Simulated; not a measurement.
Program: an electronic-structure code. Geometries: PBE0-D4/def2-TZVP. ΔE: electronic, gas phase. CCSD(T)/CBS is the MP2 limit (def2-TZVPP, def2-QZVPP) plus CCSD(T) − MP2 in def2-TZVPP, frozen cores. This one scheme is used for every species. DFT in def2-TZVPP. HSE06 is defined as in plane-wave codes. For Mg outer-core shells are correlated without core-valence functions, which leaves a few kJ/mol of doubt a bond. Each species was taken in one conformer, which may not be the lowest.

Reaction (substitution at a C–Si bond): `C[Si]C(C)C` + `[OH][Mg][Cl]` → `CC(C)[O][Mg][Cl]` + `C[SiH]`

```
      level  ΔE (kJ/mol)
LDA (SPW92)         57.2
   HSE06-D4         58.3
        PBE         53.6
     revPBE         50.6
```

Task: What does CCSD(T)/CBS give? (Estimate.)

Result: Computed: +56.4 kJ/mol. The listed levels differ from it by 0.8, 1.9, -2.8, -5.8 kJ/mol.

Largest T1 diagnostic among the species: 0.012.

The D4 term adds +9.7 kJ/mol with B3LYP and +5.2 kJ/mol with PBE0; it sums over pairs of atoms, weighted by their polarisabilities, and B3LYP, whose exchange is more repulsive, gets the larger term. In def2-TZVPP, CCSD(T) changes the Hartree–Fock value by +26.1 kJ/mol (the triples alone add +3.7 kJ/mol) and MP2 changes it by +38.4 kJ/mol.

CCSD(T)/CBS has its own doubt, a few kJ/mol and more with outer-core shells, so smaller differences from it don't rank the levels.

B3LYP here is the variant with VWN-RPA as its local correlation; programs differ in this.

Wall times of runs on species here (4 to 15 atoms): HSE06-D4/def2-TZVPP single point, 1.1 s on 2 threads; PBE0-D4/def2-TZVP relaxation (4 runs), 9 to 55 s each on 2 to 4 threads; CCSD(T)/def2-QZVPP single point (2 runs), 20 s to 3.9 min each on 2 to 4 threads; CCSD(T)/def2-TZVPP single point (4 runs), 2.3 s to 20 min each on 2 to 4 threads. The processor was Arm Neoverse V1 (where recorded). Some hosts were shared, so the times are rough. The program was a development build.
